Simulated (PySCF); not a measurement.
CH₇FOSi₂, SMILES OC[SiH2][SiH2]F. Atoms are numbered in the order given.

```xyz
12

O     -1.9091     0.7588     0.9942
C     -2.0655    -0.1426    -0.0917
Si    -0.4497    -0.1505    -1.1065
Si     1.1441    -0.0167     0.6086
F      2.6295    -0.3947     0.0381
H     -1.8916     1.6564     0.6445
H     -2.2133    -1.1424     0.3478
H     -2.9724     0.0676    -0.6896
H     -0.3024    -1.3562    -1.9795
H     -0.3861     1.0769    -1.9649
H      0.8159    -0.9868     1.6936
H      1.2283     1.3622     1.1719
```

Geometry: PBE0-D3(BJ)/def2-SVP. The structure was generated by enumeration, and PubChem lists no compound with its InChIKey, so it may never have been made. Other conformers were not sampled.

These are PBE/def2-TZVP run with PySCF values and carry that method's errors.

ESP charges are fitted to the potential on shells at 1.4 to 2.0 van der Waals radii. Atomic charges (e):

```json
[
 {"atom": "O1", "meta-Löwdin": "-0.51", "Löwdin": "-0.01", "Mulliken": "…", "ESP fit": "-0.55"},
 {"atom": "C2", "meta-Löwdin": "-0.22", "Löwdin": "-0.50", "Mulliken": "-0.17", "ESP fit": "-0.02"},
 {"atom": "Si3", "meta-Löwdin": "0.28", "Löwdin": "0.14", "Mulliken": "…", "ESP fit": "0.07"},
 {"atom": "Si4", "meta-Löwdin": "0.66", "Löwdin": "0.07", "Mulliken": "0.40", "ESP fit": "0.39"},
 {"atom": "F5", "meta-Löwdin": "-0.49", "Löwdin": "-0.02", "Mulliken": "…", "ESP fit": "-0.25"},
 {"atom": "H6", "meta-Löwdin": "0.34", "Löwdin": "0.17", "Mulliken": "0.31", "ESP fit": "0.41"},
 {"atom": "H7", "meta-Löwdin": "0.13", "Löwdin": "0.14", "Mulliken": "0.13", "ESP fit": "0.12"},
 {"atom": "H8", "meta-Löwdin": "0.11", "Löwdin": "0.12", "Mulliken": "0.12", "ESP fit": "0.07"},
 {"atom": "H9", "meta-Löwdin": "-0.06", "Löwdin": "-0.02", "Mulliken": "-0.01", "ESP fit": "-0.04"},
 {"atom": "H10", "meta-Löwdin": "-0.07", "Löwdin": "-0.02", "Mulliken": "-0.01", "ESP fit": "-0.05"},
 {"atom": "H11", "meta-Löwdin": "-0.09", "Löwdin": "-0.03", "Mulliken": "…", "ESP fit": "-0.06"},
 {"atom": "H12", "meta-Löwdin": "-0.09", "Löwdin": "-0.04", "Mulliken": "…", "ESP fit": "-0.08"}
]
```

**Question.** Complete the blanks. (Estimate from the structure and the level; the computed values follow.)

**Answer.** 
- O1, Mulliken: -0.40
- Si3, Mulliken: 0.02
- F5, Mulliken: -0.30
- H11, Mulliken: -0.04
- H12, Mulliken: -0.04

**Question.** Give the Mayer and Wiberg (Löwdin basis) orders of the bonds. (Estimate from the structure and the level; the computed values follow.)

**Answer.** 
| bond | Mayer | Wiberg |
|---|---|---|
| O1–C2 | 0.99 | 1.58 |
| C2–Si3 | 0.99 | 1.17 |
| Si3–Si4 | 0.95 | 1.10 |
| Si4–F5 | 1.09 | 1.72 |
| O1–H6 | 0.89 | 1.02 |
| C2–H7 | 0.94 | 0.88 |
| C2–H8 | 0.93 | 0.89 |
| Si3–H9 | 0.92 | 0.92 |
| Si3–H10 | 0.93 | 0.92 |
| Si4–H11 | 0.91 | 0.94 |
| Si4–H12 | 0.91 | 0.94 |
